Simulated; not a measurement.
Species: Fr. Configuration: [Rn] 7s1.

All-electron calculation, scalar-relativistic Kohn-Sham, LDA (Slater exchange, Perdew-Wang correlation), spin-polarised, spherical densities, finite nucleus; open shells are filled with parallel spins first (spin-orbit coupling, left out, can overturn this in heavy ions); Fermi nuclear charge, rms radius 5.6951 fm. Program: a radial shooting solver on a logarithmic mesh with Libxc functionals.

Energy parts (eV):
part                       energy
total                  -659493.55
kinetic                 758375.25
electron-nucleus      -1656209.14
Hartree                 249642.73
exchange-correlation    -11302.38

Orbitals (lengths in bohr, moments of r in powers of bohr; <r^-3> diverges for s and p1/2):
orbital  occ.  eigenvalue (eV)   <1/r>  <r^-3>
1s up       1        -101232.0   111.2       -
1s down     1        -101232.0   111.2       -
2s up       1        -18522.82   26.19       -
2s down     1        -18522.81   26.19       -
2p up       3        -15672.28   22.50   37560
2p down     3        -15672.28   22.50   37560
3s up       1        -4568.887   9.689       -
3s down     1        -4568.885   9.689       -
3p up       3        -3765.130   8.635    8911
3p down     3        -3765.128   8.635    8911
3d up       5        -3004.013   8.063    1039
3d down     5        -3004.011   8.063    1039
4s up       1        -1104.414   4.207       -
4s down     1        -1104.411   4.207       -
4p up       3        -841.1387   3.746    2271
4p down     3        -841.1355   3.746    2271
4d up       5        -555.1577   3.380   237.8
4d down     5        -555.1542   3.380   237.8
4f up       7        -244.4882   3.019   51.12
4f down     7        -244.4846   3.019   51.12
5s up       1        -221.6364   1.845       -
5s down     1        -221.6293   1.845       -
5p up       3        -143.5482   1.591   488.7
5p down     3        -143.5389   1.591   488.7
5d up       5         -57.6813   1.272   38.49
5d down     5         -57.6669   1.272   38.49
6s up       1         -28.6321  0.7397       -
6s down     1         -28.6037  0.7402       -
6p up       3         -12.3453  0.5659   60.99
6p down     3         -12.2619  0.5688   61.66
7s up       1          -2.4946  0.2325       -
7s down     0          -2.0369  0.2295       -

The highest occupied level is 7s up at -2.495 eV. For comparison, the ionisation energy in NIST's Atomic Spectra Database is 4.073 eV (measured). In exact Kohn-Sham theory the highest level is minus the ionisation energy, but local and semilocal functionals leave it too shallow, through self-interaction and a potential that decays too fast; potentials with the right tail come closer.

Run on one thread of a shared host, so times are rough (Arm Neoverse V1): 0.31 s of CPU time, 0.31 s wall, 14 iterations on 2440 mesh points.
